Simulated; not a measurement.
Computed with an electronic-structure code on PBE0-D4/def2-TZVP structures; ΔE is electronic, products minus reactants. CCSD(T)/CBS adds triple-zeta CCSD(T) − MP2 to the extrapolated MP2 energy (def2 sets, frozen cores). DFT in def2-TZVPP. B3LYP here is the variant with VWN-RPA as its local correlation; programs differ in this. Elements past krypton have def2 core potentials. For Sn outer-core shells are correlated without core-valence functions, which leaves a few kJ/mol of doubt a bond. Each species was taken in one conformer, which may not be the lowest.

Consider the substitution at a C–Sn bond: `[BH2][SnH]([CH3])[SiH3]` + `OB(F)O[SiH3]` → `COB(F)O[SiH3]` + `[BH2][SnH2][SiH3]`.

| level | ΔE (kcal/mol) | difference from CCSD(T)/CBS |
| --- | --- | --- |
| B3LYP-D4 | 16.4 | -3.0 |
| ωB97X-V | 16.2 | -3.2 |
| ωB97M-V | 17.3 | -2.1 |
| B2PLYP | 17.4 | -2.0 |
| PBE0 | 17.2 | -2.2 |
| MP2/def2-TZVPP | 20.8 | 1.4 |
| CCSD/def2-TZVPP | 17.8 | -1.6 |
| CCSD(T)/def2-TZVPP | 18.3 | -1.1 |
| MP2/def2-QZVPP | 21.4 | 2.0 |
| MP2/CBS(def2) | 21.9 | 2.5 |
| CCSD(T)/CBS | 19.4 | 0 |

Largest T1 diagnostic among the species: 0.014.

In def2-TZVPP, CCSD(T) changes the Hartree–Fock value by +4.3 kcal/mol (the triples alone add +0.5 kcal/mol) and MP2 changes it by +6.8 kcal/mol.

CCSD(T)/CBS has its own doubt, a few kJ/mol and more with outer-core shells, so smaller differences from it don't rank the levels.

Wall-clock times of runs on species here (9 to 13 atoms): PBE0-D4/def2-TZVPP single point (4 runs), 3.3 to 6 s each; CCSD(T)/def2-TZVPP single point (4 runs), 2 to 5.4 min each. They ran on 2 to 4 threads of various Arm Neoverse and Intel Xeon processors (where recorded). Some hosts were shared, so the times are rough. The program was a development build.
